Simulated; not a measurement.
Reactions of BH$_{4}$NS$_{2}$, SMILES `NB(S)S`.

Computed with an electronic-structure code on PBE0-D4/def2-TZVP structures; ΔE is electronic, products minus reactants. CCSD(T)/CBS adds triple-zeta CCSD(T) − MP2 to the extrapolated MP2 energy (def2 sets, frozen cores). Small cases extrapolate CCSD(T) itself. Open shells (•) are unrestricted, without spin–orbit coupling. Spin–orbit coupling would lower the free atoms: a little for B, S. For Br outer-core shells are correlated without core-valence functions, so the limit isn't a true one: a few kJ/mol of doubt a bond, and 10 to 20 or more in all where bonds break to atoms. Scalar relativity is left out up to krypton. Each species was taken in one conformer, which may not be the lowest.

| reaction | CCSD(T)/CBS(def2) (kJ/mol) |
| --- | --- |
| `NB(S)S` + HCl → `NB(S)Cl` + H₂S | -24 |
| `NB(S)S` + HBr → `NB(S)Br` + H₂S | -22 |
| `NB(S)S` + HCl → `SB(S)Cl` + NH₃ | 16 |
| `NB(S)S` → `N[B]S`• + `[SH]`• | ? |
| `NB(S)S` + H₂O → `OB(S)S` + NH₃ | -13 |
| `NB(S)S` + H–F → `NB(F)S` + H₂S | -68 |
| `NB(S)S` + `O[SiH3]` → `NB(S)O[SiH3]` + H₂S | -56 |
| `NB(S)S` → B• + 4 H• + N• + 2 S• | ? |
| `NB(S)S` + `O[SiH3]` → `[SiH3]OB(S)S` + NH₃ | ? |
| `NB(S)S` + `C[Si]F` → `CB(N)S` + `F[Si]S` | -56 |

Question: Fill in the missing values. (An estimate is asked.)

Answer: the program gave: `NB(S)S` → `N[B]S`• + `[SH]`•: +443.3 kJ/mol; `NB(S)S` → B• + 4 H• + N• + 2 S•: +2790.6 kJ/mol; `NB(S)S` + `O[SiH3]` → `[SiH3]OB(S)S` + NH₃: -20.7 kJ/mol.

Largest T1 diagnostic: 0.015, for `F[Si]S`.

Extrapolated directly: `NB(S)S` + HCl → `NB(S)Cl` + H₂S; `NB(S)S` → `N[B]S`• + `[SH]`•; `NB(S)S` + H₂O → `OB(S)S` + NH₃; `NB(S)S` + H–F → `NB(F)S` + H₂S; `NB(S)S` → B• + 4 H• + N• + 2 S•.

Wall-clock times of runs on species here (2 to 11 atoms): PBE0-D4/def2-TZVP relaxation (20 runs), 0.6 to 42 s each on 2 to 4 threads, plus one NVIDIA H100 GPU for 2 of the runs; PBE0-D4/def2-TZVP vibrational analysis (15 runs), 0.8 s to 1.9 min each on 2 to 4 threads, plus one NVIDIA H100 GPU for one of the runs. They ran on various AMD EPYC and Arm Neoverse processors (where recorded). Some hosts and some GPUs were shared, so the times are rough. The program was a development build.
